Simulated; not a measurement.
Values are calculated unless marked as measured or tabulated.
Species: Ts I. Configuration: [Rn] 5f14 6d10 7s2 7p5 (a chosen configuration; the ground configuration is not known). Code: a radial shooting solver on a logarithmic mesh with Libxc functionals. Model: scalar-relativistic Kohn-Sham, r2SCAN, spin-polarised, spherical densities, finite nucleus; open shells are filled with parallel spins first (spin-orbit coupling, left out, can overturn this in heavy ions); meta-GGA in the generalised Kohn-Sham scheme; Fermi nuclear charge, rms radius 6.13 fm (estimated from 0.836 A^(1/3) + 0.57 fm).

Normalised radial functions P(r) = r R(r), r in bohr:

```
   r/bohr * 6d down, o 7s up (the largest magnitude, 0.934, reaches the edge; | marks zero, & curves that meet)
0.0004298                             * o
 0.000689                             * o
 0.001114                             * o
 0.001785                             *  o
 0.002885                             *  o
 0.004625                             * o
 0.007475                             *o
  0.01198                            o|*
  0.01937                         o   | *
  0.03105                          o  |   *
  0.05018                             |  o   *
  0.08044                             |    o *
     0.13                         &   |
   0.2084                   *      o  |
   0.3368                             |        *o
     0.54                     o       |          *
   0.8727        *              o     |
    1.399  *                          |                     o
    2.261                   *         |                  o
    3.625                            *|    o
    5.858                             &
    9.391                             &
```

6d down: eigenvalue -31.991 eV, 3 radial nodes at r = 0.112, 0.281, 0.645 bohr, <r> = 1.35 bohr, 90 % of the charge inside 1.97 bohr. 7s up: eigenvalue -25.559 eV, 6 radial nodes at r = 0.00897, 0.0406, 0.107, 0.230, 0.463, 0.963 bohr, <r> = 1.89 bohr, 90 % of the charge inside 2.71 bohr.

Run time: the run behind this took 0.42 s of wall time on one thread (processor not recorded).
